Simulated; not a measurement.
Species: Lr4+. Configuration: [Hg] 5f13 6p5 7s1 (not the ground configuration). All-electron calculation, non-relativistic Kohn-Sham, r2SCAN, spin-polarised, spherical densities, point nucleus; open shells are filled with parallel spins first (spin-orbit coupling, left out, can overturn this in heavy ions); meta-GGA in the generalised Kohn-Sham scheme; relativity is left out, which matters for an element this heavy. Program: a radial shooting solver on a logarithmic mesh with Libxc functionals. Some entries of the table are withheld. Estimate them.

orbital,occ.,eigenvalue (eV),<1/r> (bohr^-1)
1s up,1,-127172.3,102.4
1s down,1,-127172.2,102.4
2s up,1,-22639.43,24.42
2s down,1,-22639.39,24.42
2p up,3,-21981.66,24.46
2p down,3,-21981.59,24.46
3s up,1,-5963.613,9.723
3s down,1,-5963.234,9.723
3p up,3,-5634.413,9.687
3p down,3,-5634.048,9.687
3d up,5,-5019.842,9.644
3d down,5,-5019.568,9.645
4s up,1,-1632.927,4.514
4s down,1,-1632.818,4.514
4p up,3,-1474.083,4.439
4p down,3,-1473.945,4.439
4d up,5,-1176.775,4.300
4d down,5,-1176.583,4.300
4f up,7,-761.4030,4.098
4f down,7,-761.0884,4.098
5s up,1,-401.2599,2.156
5s down,1,-400.1628,2.156
5p up,3,-334.9283,2.068
5p down,3,-333.8082,2.069
5d up,5,-216.3687,1.877
5d down,5,-215.1847,1.879
6s up,1,-91.6869,0.9312
6s down,1,-89.9076,0.9278
5f up,7,(1),1.463
6p up,3,-71.7790,0.8446
5f down,6,(2),1.467
6p down,2,-70.1226,0.8418
6d up,0,(3),(4)
6d down,0,(5),(6)
7s up,1,-32.9389,0.4212
7p up,0,-27.2533,0.3848
6f up,0,-17.8993,0.3671

Answer. 
(1) 5f up eigenvalue (eV): -72.8467
(2) 5f down eigenvalue (eV): -71.4828
(3) 6d up eigenvalue (eV): -41.4515
(4) 6d up <1/r> (bohr^-1): 0.6513
(5) 6d down eigenvalue (eV): -39.7503
(6) 6d down <1/r> (bohr^-1): 0.6570

The run behind this took 0.3 s on one thread (processor not recorded).
